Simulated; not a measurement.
All-electron atom: N4+ in 1s1.75 2s1.25 (fractional occupations, a model configuration).

Calculated with a radial shooting solver on a logarithmic mesh with Libxc functionals: non-relativistic Kohn-Sham, PBE, spin-polarised, spherical densities, point nucleus; open shells are filled with parallel spins first.

Energy parts (hartree):
part                     energy
total                 -44.65158
kinetic                44.59465
electron-nucleus      -94.79377
Hartree                 9.75067
exchange-correlation   -4.20313

Orbitals (lengths in bohr, moments of r in powers of bohr; r(90%) holds 90 % of the orbital's charge):
orbital  occ.  eigenvalue (hartree)  r(90%)  <1/r>     <r>    <r^4>
1s up       1             -18.31358   0.403  6.736  0.2254  0.01214
1s down  0.75             -18.08026   0.405  6.707  0.2265  0.01238
2s up       1              -3.37557    1.57  1.423   1.028    2.561
2s down  0.25              -3.22655    1.60  1.415   1.039    2.720

The highest occupied level is 2s down at -87.799 eV. The electron density at the nucleus is 188 e/bohr^3.

The calculation behind this took 0.05 s on one thread (processor not recorded).
